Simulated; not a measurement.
The numbers below are computed, except where a source is named.
The lawrencium ion Lr+, configuration [Rn] 5f14 7s2. Code: a radial shooting solver on a logarithmic mesh with Libxc functionals. Model: Dirac Kohn-Sham, PBE, spin-unpolarised, spherical densities, point nucleus.

Radial electron density D(r) = 4 pi r^2 rho(r):

```
   r/bohr * D(r) (the largest magnitude, 205, reaches the edge; | marks zero)
 0.002772 |                               *
 0.003787 |                                      *
 0.005215 |                                            *
 0.007124 |                                             *
 0.009811 |                                           *
   0.0134 |                                       *
  0.01846 |                                        *
  0.02522 |                                                *
  0.03473 |                                                      *
  0.04744 |                                                 *
  0.06533 |                                            *
  0.08925 |                                                    *
   0.1229 |                                                 *
   0.1679 |                                    *
   0.2294 |                                        *
   0.3159 |                               *
   0.4316 |               *
   0.5944 |              *
    0.812 |          *
    1.118 |     *
    1.528 |  *
    2.104 |*
    2.874 *
    3.958 *
    5.407 *
    7.446 *
```

D(r) has 5 maxima, at r = 0.00690, 0.0353, 0.101, 0.243, 0.549 bohr, and minima at 0.0152, 0.0623, 0.175, 0.502 bohr, inside which lie 2.14, 10.72, 30.24, 64.18 electrons.

Run time: the run behind this needed 0.27 s (wall time) on one thread (processor not recorded).
